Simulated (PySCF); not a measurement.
CH7BO, neutral, multiplicity 1. Atoms are numbered in the order given.

```xyz
10

B      0.6605    -0.2324    -0.2034
H      1.3066    -0.9831     0.4892
H      1.3336     0.5165    -0.8829
C     -0.6441    -0.8219    -0.8898
H     -1.2657    -0.0668    -1.3875
H     -1.2817    -1.3832    -0.1997
H     -0.3397    -1.5213    -1.6762
O      0.0558     0.8414     1.0047
H     -0.4524     1.5302     0.5602
H      0.8154     1.2694     1.4156
```

Coordinates come from a PBE0-D3(BJ)/def2-TZVP optimisation.

All values below come from PySCF with PBE0-D3(BJ)/def2-TZVP.

No scaling factor is applied to the harmonic values.

```tsv
mode	ν (cm⁻¹)	IR (km/mol)	moving atoms (share of kinetic energy)
1	122	61.5	H 92 %
2	206	3.2	H 92 %
3	282	10.3	H 36 %, O 33 %, C 20 %, B 10 %
4	430	74.3	B 51 %, O 36 %, H 12 %
5	595	171.4	H 92 %
6	659	18.9	H 93 %
7	678	1.5	H 94 %
8	815	24.7	H 59 %, C 26 %, B 12 %
9	953	38.5	H 67 %, B 18 %, C 11 %
10	994	8.1	H 66 %, B 18 %, C 12 %
11	1058	10.3	H 68 %, C 18 %, B 14 %
12	1155	115.3	H 82 %, B 14 %
13	1221	34.4	H 80 %, B 20 %
14	1328	42.3	H 73 %, C 24 %
15	1462	3.2	H 96 %
16	1469	1.7	H 95 %
17	1626	114.6	H 93 %
18	2452	187.8	H 94 %
19	2516	208.0	H 90 %, B 10 %
20	3017	24.4	H 97 %
21	3080	36.3	H 91 %, C 9 %
22	3101	27.4	H 91 %, C 9 %
23	3796	50.7	H 96 %
24	3895	122.7	H 93 %
```
